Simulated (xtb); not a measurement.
xtb input:

```bash
xtb mol.xyz --gfn 1 --sp --chrg 0 --uhf 3
```
mol.xyz:
```
1

Co     0.00000000     0.00000000     0.00000000
```

Question: Which total energy does the run end on?

Answer: -3.19576 Eh (GFN1-xTB).
